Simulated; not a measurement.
Results of a calculation; reference values are marked as such.
Fm93+, 7 electrons, occupied as [He] 2s2 2p2.5 3p0.5 (fractional occupations, a model configuration). Code: a radial shooting solver on a logarithmic mesh with Libxc functionals. Model: scalar-relativistic Kohn-Sham, BLYP, spin-unpolarised, spherical densities, point nucleus. Some entries of the table are withheld. Estimate them.

orbital,occ.,eigenvalue (hartree),<r^2> (bohr^2),<r> (bohr)
1s,2,-5705.805,(1),0.01194
2s,2,(2),0.002869,(3)
2p,2.5,-1220.965,(4),0.04653
3p,0.5,(5),0.01685,0.1205

Answer. 
(1) 1s <r^2> (bohr^2): 0.0002028
(2) 2s eigenvalue (hartree): -1420.113
(3) 2s <r> (bohr): 0.04905
(4) 2p <r^2> (bohr^2): 0.002647
(5) 3p eigenvalue (hartree): -531.6904

Run time: the run behind this took 0.06 s of wall time on one thread (processor not recorded).
